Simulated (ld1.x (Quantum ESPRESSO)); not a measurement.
## u(r) = r·R(r): atom against pseudo-atom (Po (Z = 84))

Columns: radius, all-electron u(r) and pseudo u(r) of the 6p shell (level -13.02 eV) of polonium in the configuration [Xe] 4f14 5d10 6s2 6p3; PBEsol, non-relativistic, TM semilocal scheme, ld1.x (Quantum ESPRESSO) 7.5.

```csv
r (bohr),all-electron,pseudo
0.150,-0.1368,0.0050
0.300,0.2083,0.0201
0.450,0.0535,0.0452
0.600,-0.2272,0.0800
0.750,-0.3380,0.1245
0.900,-0.2783,0.1780
1.050,-0.1234,0.2398
1.200,0.0618,0.3083
1.350,0.2388,0.3813
1.500,0.3898,0.4555
1.650,0.5085,0.5266
1.800,0.5957,0.5901
1.950,0.6544,0.6415
2.100,0.6889,0.6774
2.250,0.7034,0.6963
2.400,0.7021,0.6988
2.550,0.6883,0.6873
2.700,0.6653,0.6652
2.850,0.6356,0.6356
3.000,0.6012,0.6012
3.150,0.5641,0.5641
3.300,0.5255,0.5255
3.450,0.4865,0.4865
3.600,0.4480,0.4480
3.750,0.4107,0.4107
3.900,0.3750,0.3750
```

Problem. How many radial nodes do the two functions have?

Solution. The all-electron 6p function has n − l − 1 = 4 (the table is too coarse to show those close to the nucleus); the pseudo-wave has 0, since the states of the same l below it are removed with the core.

Problem. At about which radius was the pseudo-wave matched?

Solution. 3.00 bohr. The columns agree to 0.0005 from 2.70 bohr on; several derivatives are matched, so the curves merge somewhat inside the radius.

Problem. Where does each function peak?

Solution. Outermost all-electron maximum near 2.25 bohr, pseudo maximum near 2.40 bohr (to the table’s step).

Problem. Is the pseudo-wave norm-conserving?

Solution. Yes: the TM semilocal scheme keeps the norm inside the radius equal to the all-electron one, which fixes the energy derivative of the logarithmic derivative at the level.

The run behind this took 2.7 s on one thread (processor not recorded).
